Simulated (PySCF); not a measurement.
The multiplicity was assumed; other spin states weren't computed. The geometry has D3d symmetry (within 0.05 Å) and had no frequency check at the DFT level, so a distortion to lower symmetry isn't ruled out.

Ga6N6 cluster started as a hexagonal prism (charge 0, multiplicity 1)

Computed with ωB97X-D3(BJ)/def2-SVP // B3LYP-D3(BJ)/def2-SVP in PySCF.

| Quantity | Result |
|---|---|
| HOMO | -8.55 eV |
| dipole moment | 0.00 D |
| LUMO | -2.21 eV |
| HOMO–LUMO gap | 6.34 eV |
| S1 excitation (TDA) | 1.93 eV |
| S1 oscillator strength | 0.000 |
| T1 excitation (TDA) | 1.69 eV |
| S1–T1 gap (TDA) | 0.24 eV |
| total energy | -11875.7894 Ha |
| cost | roughly 50 core-minutes |

Bonded distances (Å): Ga1–N2 1.898, Ga1–N6 1.898, Ga1–N7 2.020, Ga1–Ga8 2.613, Ga1–Ga12 2.613, N2–Ga3 1.898, N2–Ga8 2.020, Ga3–N4 1.898, Ga3–Ga8 2.613, Ga3–N9 2.020, Ga3–Ga10 2.613, N4–Ga5 1.898, N4–Ga10 2.020, Ga5–N6 1.898, Ga5–Ga10 2.613, Ga5–N11 2.020, Ga5–Ga12 2.613, N6–Ga12 2.020, N7–Ga8 1.898, N7–Ga12 1.898, Ga8–N9 1.898, N9–Ga10 1.898, Ga10–N11 1.898, N11–Ga12 1.898. Angles (°): N2–Ga1–N6 133.6, N2–Ga1–N7 94.8, N2–Ga1–Ga8 50.2, N2–Ga1–Ga12 115.3, N6–Ga1–N7 94.8, N6–Ga1–Ga8 115.3, N6–Ga1–Ga12 50.2, N7–Ga1–Ga8 46.2, N7–Ga1–Ga12 46.2, Ga8–Ga1–Ga12 71.0, Ga1–N2–Ga3 106.1, Ga1–N2–Ga8 83.6, Ga3–N2–Ga8 83.6, N2–Ga3–N4 133.6, N2–Ga3–Ga8 50.2, N2–Ga3–N9 94.8, N2–Ga3–Ga10 115.3, N4–Ga3–Ga8 115.3, N4–Ga3–N9 94.8, N4–Ga3–Ga10 50.2, Ga8–Ga3–N9 46.2, Ga8–Ga3–Ga10 71.0, N9–Ga3–Ga10 46.2, Ga3–N4–Ga5 106.1, Ga3–N4–Ga10 83.6, Ga5–N4–Ga10 83.6, N4–Ga5–N6 133.6, N4–Ga5–Ga10 50.2, N4–Ga5–N11 94.8, N4–Ga5–Ga12 115.3, N6–Ga5–Ga10 115.3, N6–Ga5–N11 94.8, N6–Ga5–Ga12 50.2, Ga10–Ga5–N11 46.2, Ga10–Ga5–Ga12 71.0, N11–Ga5–Ga12 46.2, Ga1–N6–Ga5 106.1, Ga1–N6–Ga12 83.6, Ga5–N6–Ga12 83.6, Ga1–N7–Ga8 83.6, Ga1–N7–Ga12 83.6, Ga8–N7–Ga12 106.1, Ga1–Ga8–N2 46.2, Ga1–Ga8–Ga3 71.0, Ga1–Ga8–N7 50.2, Ga1–Ga8–N9 115.3, N2–Ga8–Ga3 46.2, N2–Ga8–N7 94.8, N2–Ga8–N9 94.8, Ga3–Ga8–N7 115.3, Ga3–Ga8–N9 50.2, N7–Ga8–N9 133.6, Ga3–N9–Ga8 83.6, Ga3–N9–Ga10 83.6, Ga8–N9–Ga10 106.1, Ga3–Ga10–N4 46.2, Ga3–Ga10–Ga5 71.0, Ga3–Ga10–N9 50.2, Ga3–Ga10–N11 115.3, N4–Ga10–Ga5 46.2, N4–Ga10–N9 94.8, N4–Ga10–N11 94.8, Ga5–Ga10–N9 115.3, Ga5–Ga10–N11 50.2, N9–Ga10–N11 133.6, Ga5–N11–Ga10 83.6, Ga5–N11–Ga12 83.6, Ga10–N11–Ga12 106.1, Ga1–Ga12–Ga5 71.0, Ga1–Ga12–N6 46.2, Ga1–Ga12–N7 50.2, Ga1–Ga12–N11 115.3, Ga5–Ga12–N6 46.2, Ga5–Ga12–N7 115.3, Ga5–Ga12–N11 50.2, N6–Ga12–N7 94.8, N6–Ga12–N11 94.8, N7–Ga12–N11 133.6.
Charge 0, spin multiplicity 1.
